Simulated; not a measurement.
The same ligand exchange along the group Mg, Zn, Cd.

Computed with an electronic-structure code on PBE0-D4/def2-TZVP structures; ΔE is electronic, products minus reactants. CCSD(T)/CBS adds triple-zeta CCSD(T) − MP2 to the extrapolated MP2 energy (def2 sets, frozen cores). This one scheme is used for every species. Elements past krypton have def2 core potentials. For Cd, Mg outer-core shells are correlated without core-valence functions, which leaves a few kJ/mol of doubt a bond. Scalar relativity is left out up to krypton.

(1) Order these by ΔE at CCSD(T)/CBS, lowest first. (Best estimate.)
A. `[Cl][Cd][Cl]` + H–F → `[F][Cd][Cl]` + HCl
B. `[Cl][Mg][Cl]` + H–F → `[F][Mg][Cl]` + HCl
C. `[Cl][Zn][Cl]` + H–F → `[F][Zn][Cl]` + HCl

Largest T1 diagnostic: 0.016, for `[F][Zn][Cl]`.

Results:

(1) B (+0.24 eV), C (+0.69 eV), A (+0.93 eV).

Wall-clock times of runs on species here: PBE0-D4/def2-TZVP vibrational analysis (8 runs), 1.2 to 26 s each. They ran on 2 to 4 threads of Arm Neoverse V1 or Arm Neoverse V2 (where recorded). Some shared hosts; development build.
